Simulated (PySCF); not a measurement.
Highest harmonic wavenumber (cm⁻¹) of eight silicon and germanium compounds: PBE-D3(BJ) beside B3LYP-D3(BJ), computed with PySCF for isolated molecules in the bases named; differences from unrounded values. The eight are the first of their class met in an unordered collection, after screening for sound electronic states; none was chosen by its value. Each level has its own optimised geometry.

```
molecule                                  basis  B3LYP-D3(BJ)  PBE-D3(BJ)  difference
-------------------------------------  --------  ------------  ----------  ----------
C2H8ClNSi, SMILES C[C@H](N)[SiH2]Cl    def2-SVP          3557        3472         -85
CH7ClGeSi, SMILES Cl[SiH2][CH2][GeH3]  def2-SVP          3110        3063         -47
BF₂H₃O₂Si, SMILES OB(O)[SiH](F)F       def2-SVP          3826        3695        -131
BrCl2H2NSi, SMILES N[Si](Cl)(Cl)Br     def2-SVP          3670        3590         -81
C2H6OSi2, SMILES O[Si@@H]1C=C[SiH2]1   def2-SVP          3868        3758        -110
C2H3Cl2FSi, SMILES F/C(=C/Cl)[SiH2]Cl  def2-SVP          3205         [?]         [?]
C2H4F2Si, SMILES F/C=C(/F)[SiH3]       def2-SVP          3197         [?]         [?]
C3H6OSi, SMILES O1[C@H]([SiH3])C=C1    def2-SVP          3286         [?]         [?]
```

Problem. Complete the blanks. (Estimate from the structure and the level; the computed values follow.)

Solution. 
- C2H4F2Si, SMILES F/C=C(/F)[SiH3], PBE-D3(BJ): 3117
- C2H4F2Si, SMILES F/C=C(/F)[SiH3], difference: -80
- C2H3Cl2FSi, SMILES F/C(=C/Cl)[SiH2]Cl, PBE-D3(BJ): 3132
- C2H3Cl2FSi, SMILES F/C(=C/Cl)[SiH2]Cl, difference: -74
- C3H6OSi, SMILES O1[C@H]([SiH3])C=C1, PBE-D3(BJ): 3224
- C3H6OSi, SMILES O1[C@H]([SiH3])C=C1, difference: -62

PBE-D3(BJ) lies below B3LYP-D3(BJ) in 8 and above it in 0 of the eight; the mean signed difference is -84 and the largest -131 cm⁻¹.
